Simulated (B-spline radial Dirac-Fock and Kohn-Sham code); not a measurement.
# Kα1 (K-L3) energies across the elements Ra to Db

Level of theory: Dirac-Fock energy differences between relaxed states, corrected for Breit and QED terms; a radial atomic solver. Free neutral atoms. Correlation energy is missing from these numbers.

The screening constant σ is defined by E = 0.7500·Ry·(Z − σ)², the hydrogen-like form of Moseley's law.

| Z | element | computed (eV) | tabulated (eV) | √E | σ |
| --- | --- | --- | --- | --- | --- |
| 88 | Ra | 88464.4 | 88471.0 | 297.43 | -5.11 |
| 89 | Ac | 90881.4 | 90886.0 | 301.47 | -5.37 |
| 90 | Th | 93342.3 | 93350.0 | 305.52 | -5.64 |
| 91 | Pa | 95863.1 | 95863.0 | 309.62 | -5.92 |
| 92 | U | 98425.3 | 98434.0 | 313.73 | -6.21 |
| 93 | Np | 101054.4 | 101059.0 | 317.89 | -6.51 |
| 94 | Pu | 103725.2 | 103734.0 | 322.06 | -6.82 |
| 95 | Am | 106460.0 | 106472.0 | 326.28 | -7.14 |
| 96 | Cm | 109259.8 | 109271.0 | 330.54 | -7.48 |
| 97 | Bk | 112115.0 | 112121.0 | 334.84 | -7.82 |
| 98 | Cf | 115029.7 | 115032.0 | 339.16 | -8.17 |
| 99 | Es | 118009.8 | 118012.0 | 343.53 | -8.54 |
| 100 | Fm | 121052.9 | 121058.0 | 347.93 | -8.92 |
| 101 | Md | 124166.3 | 125170.0 | 352.37 | -9.31 |
| 102 | No | ? | ? | ? | ? |
| 103 | Lr | 130599.2 | 130611.0 | 361.39 | -10.13 |
| 104 | Rf | 133928.2 | 133381.0 | 365.96 | -10.56 |
| 105 | Db | 137333.8 | – | 370.59 | -11.01 |

Problem. Estimate the missing row, No.

Solution. Computed 127349.7 eV, tabulated 127357.0 eV, √E = 356.86, σ = -9.71.

Tabulated energies: xraylib 4.2 line table, elements in their standard states.
